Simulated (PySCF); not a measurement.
## Dipole moment and polarisability of InCl2Ph

InCl2Ph, C₆H₅Cl₂In.
Geometry (PBE0-D3(BJ)/def2-SVP, Å), atoms numbered from 1 in this order:
```xyz
14
C6H5Cl2In angstrom
In     1.462    2.340    0.114
Cl     3.790    2.434    0.371
Cl     0.578    4.509    0.048
C      0.327    0.540    0.010
C      0.030   -0.156    1.189
C     -0.705   -1.340    1.141
C     -1.142   -1.841   -0.084
C     -0.850   -1.154   -1.261
C     -0.122    0.036   -1.217
H      0.366    0.216    2.162
H     -0.935   -1.872    2.067
H     -1.715   -2.770   -0.121
H     -1.192   -1.544   -2.223
H      0.089    0.558   -2.154
```

Level: wB97X-D/def2-SVPD (PySCF), static field, nuclei fixed, core orbitals frozen in the response. The polarisability tensor in these axes (au):

```
x   126.31  29.43   6.11
y    29.43 156.18  -0.30
z     6.11  -0.30 114.32
```

Question: Give the principal values, the mean and the anisotropy Δα = √{½[(α1 − α2)² + (α2 − α3)² + (α1 − α3)²]}.

Answer: Principal values 105.09, 117.33 and 174.38 au; mean 132.27 au = 19.60 Å³ = 21.81 × 10⁻⁴⁰ C²·m²/J; Δα = 64.06 au (48 % of the mean).

Question: What is the dipole moment, and where does it point?

Answer: (-2.54, -3.99, -0.31) D, 4.74 D in size, pointing from the negative to the positive side. Measured along this direction, the outermost atoms are Cl3 and Cl2 at the negative end and H12 at the positive end.

Question: Rayleigh depolarisation ratio (linearly polarised light, static tensor)?

Answer: ρ = 3Δα²/(45ᾱ² + 4Δα²) = 12310.5/(787275 + 16414.0) = 0.0153.

Question: Find the Langevin capture rate constant for H3O+ (19.018 u) meeting this molecule (261.881 u), k = 2.342 × 10⁻⁹ cm³/s × √(α in Å³ / reduced mass in u).

Answer: The reduced mass is 17.73 u, so k = 2.46 × 10⁻⁹ cm³/s. The formula leaves out the permanent dipole, which adds to the capture rate.

Question: Estimate the molar refractivity from the static electronic polarisability.

Answer: Lorentz–Lorenz: R = (4π/3)N_A α = 2.5225 cm³/(mol·Å³) × 19.60 Å³ = 49.4 cm³/mol, in the limit of long wavelengths.

The structure is a single PBE0-D3(BJ)/def2-SVP conformer in the gas phase; no vibrational or solvent corrections. Atoms past krypton carry effective core potentials; spin–orbit coupling is left out.

Time and hardware: the TDDFT wB97X-D/def2-SVPD run behind this (14 atoms in its input) took 5.6 min of wall time on one thread of Arm Neoverse V2, with a peak memory of 1.5 GiB. The host was shared with other jobs.
